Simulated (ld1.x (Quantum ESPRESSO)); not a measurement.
PW91 RRKJ dataset for Yb, scalar-relativistic all-electron reference.

ld1.x (Quantum ESPRESSO) 7.5 input, shortened:

```
&input
   title='Yb', zed=70., rel=1, dft='PW91', iswitch=3,
   config='[Xe] 4f14 5d0 6s2 6p0'
 /
 &inputp
   pseudotype=2, tm=.false., lloc=2,
   nlcc=.false.
 /
4
5S  1  0   2.00   0.00  2.00  2.00  0.0
5P  2  1   6.00   0.00  1.40  1.40  0.0
4F  4  3  14.00   0.00  0.80  0.80  0.0
5D  3  2   0.00   0.00  3.90  3.90  0.0
 &test
   configts(1)='4f14 5s2 5p6 5d0 6s2 6p0'
 /
```

Occupied shells without a wave of their own: 6s. They enter only through the test configuration that unscreens the potential.

Question: Does this generation succeed?

Answer: No. ld1.x (Quantum ESPRESSO) 7.5 stopped with "compute_phi: phi has nodes before r_c": the RRKJ expansion in Bessel functions gave a pseudo-wave with a node inside its radius. Before that it printed "This function has    1 nodes for 0 < r <    1.386".

The run behind this lasted 0.24 s of wall time on one thread (processor not recorded).
